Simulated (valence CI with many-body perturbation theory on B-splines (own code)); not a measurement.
## Questions on Mt XCV

Level of theory: valence CI with perturbative core correlation (CI+MBPT): five valence electrons over a frozen Dirac-Fock core [Ne], radial functions for each j: 9 s, 9 p, 8 d, 6 f, 3 g, 1 h, with the one-electron correlation potential Σ1 (screened to all orders), the two-electron term Σ2, the three-electron term Σ3, Breit, model QED; selected single and double excitations, second order for the rest, scaled by the run's own slope (own B-spline code, finite nucleus).

No measured spectrum was set against this ion. As an estimate, large intervals hold to a few tenths of a per cent, small ones and those within an open d or f shell to about a per cent. Among the levels kept, up to 1300 cm⁻¹ of a level comes from second order outside the variational space, and about a tenth of that is noise between levels of different J, which matters for small intervals.

Levels are named by their leading jj configuration (3d3/2^4 stands for four electrons in 3d with j = 3/2), which in mixed levels can hold well under half, so a name can repeat and another be missing.

Rates and lifetimes use the calculated energies. Strong lines usually hold to 10 to 20 %, long lifetimes can be off by a factor of two.

Question: What is the ground level?

Answer: (3s^2 3p1/2^2 3p3/2) J=3/2, composition 50 % 3s2 3p3 2P° + 28 % 3s2 3p3 2D° + 23 % 3s2 3p3 4S°, g = 1.306.

Question: Name the longest-lived excited levels whose lifetime is computed, and their main decay.

Answer: (3s^2 3p1/2 3p3/2 3d5/2) J=9/2 at 27462 × 10³ cm⁻¹ lives 96.7 ps, mostly by E2 to (3s^2 3p1/2^2 3d5/2) J=5/2; (3s^2 3p1/2 3p3/2 3d3/2) J=7/2 at 23567 × 10³ cm⁻¹ lives 54.3 ps, mostly by E2 to (3s^2 3p1/2^2 3d3/2) J=3/2.

Question: What are the static dipole polarisabilities of the lowest levels?

Answer: (3s^2 3p1/2^2 3p3/2) J=3/2 0.000307 (tensor 1.6e-05) bohr³, of which the core gives 7.10e-06.

Question: Where does the other parity begin?

Answer: At (3s^2 3p1/2^2 3d3/2) J=3/2, 3079.8 × 10³ cm⁻¹.

Question: Among levels below 28845 × 10³ cm⁻¹, which E1 lines absorb most strongly from the ground level?

Answer: to (3s^2 3p1/2 3p3/2 3d3/2) J=3/2 at 0.4113 nm, f = 0.774; to (3s^2 3p1/2 3p3/2 3d3/2) J=5/2 at 0.4160 nm, f = 0.523; to (3s^2 3p1/2 3p3/2 3d3/2) J=1/2 at 0.4124 nm, f = 0.259.

The run behind this took 34 s on one thread of Arm Neoverse V1. The host was shared, so the time is rough.
